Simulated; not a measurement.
System: SiHCl, net charge 0, triplet state. 
Geometry from a B3LYP-D3(BJ)/def2-TZVP optimisation:
SMILES: [SiH]Cl
```xyz
3

Si     0.8439    -0.2114     0.6354
H      2.0691    -0.5813    -0.1310
Cl    -0.8167     0.2083    -0.5156
```
Charge 0, spin multiplicity 3.

Wanted: vertical electron affinity (to the doublet state of charge -1; a negative value means that the extra electron is unbound and the number depends on the basis; each state is the SCF solution reached for its spin), in eV. Correlated levels leave the core frozen; radicals and triplets are spin-unrestricted; no spin-orbit term is included. No relativistic terms. Rows without aug- sets lack part of the diffuse shells that anions need, so they hang on the basis. CBS(X,Y): correlation extrapolated as X^-3; Hartree-Fock from the larger set. [CCSD(T)-MP2]/basis is that difference in the basis named.

```csv
level,program,vertical electron affinity (eV)
HF/aug-cc-pV(D+d)Z,unnamed code,…
HF/def2-TZVPPD,unnamed code,0.97
PBE/def2-TZVPD,unnamed code,2.00
PBE0/def2-TZVPD,unnamed code,2.00
MP2/aug-cc-pV(D+d)Z,unnamed code,1.83
MP2/def2-SVPD,unnamed code,1.63
RI-MP2/aug-cc-pV(Q+d)Z,unnamed code,2.02
RI-MP2/def2-QZVPPD,unnamed code,…
SCS-MP2/def2-SVPD,unnamed code,1.68
SCS-MP2/aug-cc-pV(T+d)Z,unnamed code,…
CCSD/def2-TZVPPD,unnamed code,…
CCSD(T)/def2-TZVPPD,unnamed code,2.01
"RI-MP2/CBS(aug-cc-pV(T+d)Z,aug-cc-pV(Q+d)Z)+[CCSD(T)-MP2]/aug-cc-pV(D+d)Z",unnamed code,…
"RI-MP2/CBS(def2-TZVPPD,def2-QZVPPD)+[CCSD(T)-MP2]/def2-TZVPPD",unnamed code,2.18
"CCSD(T)/CBS(def2-TZVPPD,def2-QZVPPD)",unnamed code,2.16
```

**Question.** Complete the blanks.

**Answer.** 
- HF/aug-cc-pV(D+d)Z, vertical electron affinity (eV): 1.04
- RI-MP2/def2-QZVPPD, vertical electron affinity (eV): 1.98
- SCS-MP2/aug-cc-pV(T+d)Z, vertical electron affinity (eV): 2.04
- CCSD/def2-TZVPPD, vertical electron affinity (eV): 1.96
- RI-MP2/CBS(aug-cc-pV(T+d)Z,aug-cc-pV(Q+d)Z)+[CCSD(T)-MP2]/aug-cc-pV(D+d)Z, vertical electron affinity (eV): 2.20
